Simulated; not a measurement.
Polarisabilities and homonuclear dispersion coefficients (atomic units). Level of theory: non-relativistic Kohn-Sham, LDA (Slater exchange, Perdew-Wang correlation), spin-polarised, spherical densities, point nucleus (a radial shooting solver on a logarithmic mesh with Libxc functionals). Response by self-consistent Sternheimer equations with the Hartree and adiabatic LDA kernel. "Uncoupled" leaves out the induced potential. Quadrupole and octupole values are given only where no p, d or f shell is open. The Sternheimer factor gamma scales a distant field gradient at the nucleus by 1 - gamma.

[
 {"species": "Pd", "configuration": "[Kr] 4d10", "alpha1 (bohr^3)": "28.39", "alpha1, uncoupled": "45.31", "alpha2 (bohr^5)": "459.7", "alpha3 (bohr^7)": "4976", "C6": "203.4", "C8": "8796", "Sternheimer gamma": "-20.7", "recommended alpha1": "26.14 +/- 0.1"},
 {"species": "Ag+", "configuration": "[Kr] 4d10", "alpha1 (bohr^3)": "10.13", "alpha1, uncoupled": "15.61", "alpha2 (bohr^5)": "62.45", "alpha3 (bohr^7)": "417.3", "C6": "60.04", "C8": "1340", "Sternheimer gamma": "-26.6", "recommended alpha1": "-"},
 {"species": "Cd2+", "configuration": "[Kr] 4d10", "alpha1 (bohr^3)": "5.374", "alpha1, uncoupled": "8.089", "alpha2 (bohr^5)": "20.20", "alpha3 (bohr^7)": "97.97", "C6": "27.11", "C8": "416.8", "Sternheimer gamma": "-24.0", "recommended alpha1": "-"},
 {"species": "In3+", "configuration": "[Kr] 4d10", "alpha1 (bohr^3)": "3.369", "alpha1, uncoupled": "5.009", "alpha2 (bohr^5)": "9.010", "alpha3 (bohr^7)": "34.15", "C6": "14.73", "C8": "174.1", "Sternheimer gamma": "-21.4", "recommended alpha1": "-"},
 {"species": "Sn4+", "configuration": "[Kr] 4d10", "alpha1 (bohr^3)": "2.323", "alpha1, uncoupled": "3.431", "alpha2 (bohr^5)": "4.781", "alpha3 (bohr^7)": "14.79", "C6": "8.917", "C8": "85.86", "Sternheimer gamma": "-19.3", "recommended alpha1": "-"},
 {"species": "Sb5+", "configuration": "[Kr] 4d10", "alpha1 (bohr^3)": "1.703", "alpha1, uncoupled": "2.506", "alpha2 (bohr^5)": "2.829", "alpha3 (bohr^7)": "7.359", "C6": "5.798", "C8": "47.09", "Sternheimer gamma": "-17.5", "recommended alpha1": "-"},
 {"species": "Te6+", "configuration": "[Kr] 4d10", "alpha1 (bohr^3)": "1.303", "alpha1, uncoupled": "1.913", "alpha2 (bohr^5)": "1.804", "alpha3 (bohr^7)": "4.029", "C6": "3.969", "C8": "27.83", "Sternheimer gamma": "-16.0", "recommended alpha1": "-"},
 {"species": "I7+", "configuration": "[Kr] 4d10", "alpha1 (bohr^3)": "1.029", "alpha1, uncoupled": "1.509", "alpha2 (bohr^5)": "1.215", "alpha3 (bohr^7)": "2.367", "C6": "2.824", "C8": "17.38", "Sternheimer gamma": "-14.7", "recommended alpha1": "-"},
 {"species": "Xe8+", "configuration": "[Kr] 4d10", "alpha1 (bohr^3)": "0.8326", "alpha1, uncoupled": "1.220", "alpha2 (bohr^5)": "0.8523", "alpha3 (bohr^7)": "1.468", "C6": "2.071", "C8": "11.33", "Sternheimer gamma": "-13.6", "recommended alpha1": "-"}
]

Recommended values: Schwerdtfeger and Nagle, table of static dipole polarisabilities (2023 update), measured or computed.

Beside tabulated values, note that relativity, absent from the non-relativistic runs, is large for the heavy elements.

Run times: 9 timed runs behind this took 1.1 to 1.3 s of wall time each (median 1.2 s), on one thread (processor not recorded).
